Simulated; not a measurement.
Pa3+, configuration [Rn] 5f1.75 6d0.25 (fractional occupations, a model configuration). All-electron calculation, scalar-relativistic Kohn-Sham, PBEsol, spin-polarised, spherical densities, point nucleus; open shells are filled with parallel spins first (spin-orbit coupling, left out, can overturn this in heavy ions). Program: a radial shooting solver on a logarithmic mesh with Libxc functionals.

X-ray form factor f0, the Fourier transform of the density (f0(0) = 88):

| sin(theta)/lambda (1/angstrom) | f0 (electrons) |
|---|---|
| 0.05 | 87.043 |
| 0.1 | 84.390 |
| 0.15 | 80.588 |
| 0.2 | 76.261 |
| 0.25 | 71.905 |
| 0.3 | 67.810 |
| 0.4 | 60.708 |
| 0.5 | 54.805 |
| 0.6 | 49.697 |
| 0.8 | 41.280 |
| 1 | 34.869 |
| 1.25 | 28.705 |
| 1.5 | 23.829 |
| 2 | 17.322 |

Cost: the calculation behind this needed 0.6 s on one thread of Intel Xeon Platinum 8259CL. The host was shared with other jobs.
